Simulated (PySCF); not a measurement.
## Telling isomers of C7H5ClO4 apart by NMR

PySCF 2.14.0 with density-fitted response routines calculation with shielding tensors at PBE0/pcSseg-1 (GIAO) and coordinates at the GFN2-xTB level; non-relativistic, no solvent model, equivalent nuclei averaged, single conformer.

Referencing at the same level of theory: ¹H (σ = 31.72 ppm), ¹³C (σ = 186.93 ppm) vs TMS. Where no couplings were computed, multiplicities follow the n + 1 count of equivalent neighbours, and m marks all less simple cases (inequivalent or close neighbours, rings, F or P nearby). Shifts are as computed. Against solution values, carbons near 30 ppm lie about +3 ppm off and those near 130 ppm about +5 ppm; carbons on Cl a further +6 ppm. Of 1211 compounds with measured shifts, 218 miss one by over three times the rms of a fit or turn the order of signals round; such compounds aren't used in these exercises. Carbons bonded to Cl come out too deshielded.

(1) Tabulate the signals of `COC(=O)c1coc(C(=O)Cl)c1`, `COC(=O)c1ccc(C(=O)Cl)o1` and their relative energies.

(2) What is the quickest way to tell COC(=O)c1coc(C(=O)Cl)c1 from COC(=O)c1ccc(C(=O)Cl)o1?

Answers

(1) 
| SMILES | carbon types | δC | δH | E rel. (kcal/mol) |
| --- | --- | --- | --- | --- |
| COC(=O)c1coc(C(=O)Cl)c1 | 4×C 2×CH 1×CH3 | 168.3, 164.4, 159.7, 151.4, 130.3, 130.2, 54.2 | 8.35 (m, 1H), 7.98 (m, 1H), 4.15 (s, 3H) | 0.0 |
| COC(=O)c1ccc(C(=O)Cl)o1 | 4×C 2×CH 1×CH3 | 165.3, 164.8, 155.9, 152.1, 129.6, 128.4, 54.3 | 7.72 (m, 1H), 7.72 (m, 1H), 4.17 (s, 3H) | 1.5 |

Energies are electronic energies at PBE0/pcSseg-1 on these geometries, without zero-point or thermal terms, each for the one conformer computed, which needn't be the lowest.

(2) Both give the same number of carbon signals, with the same numbers of each carbon type, so the positions decide. The first has an aromatic CH next to the ring oxygen at 159.7 ppm, the second a substituted aromatic carbon next to the ring oxygen (C) at 155.9 ppm. Their most deshielded carbons lie at 168.3 and 165.3 ppm. In the proton spectra the most deshielded non-exchanging signals are 8.35 (m, 1H) and 7.72 (m, 1H).

Of two timed runs behind this (PBE0/pcSseg-1 NMR shielding; inputs of 17 atoms), the shorter took 43 s of wall time and the longer 59 s, on one thread of Intel Xeon Platinum 8488C (where recorded). Some hosts were shared with other jobs, which can slow a run.
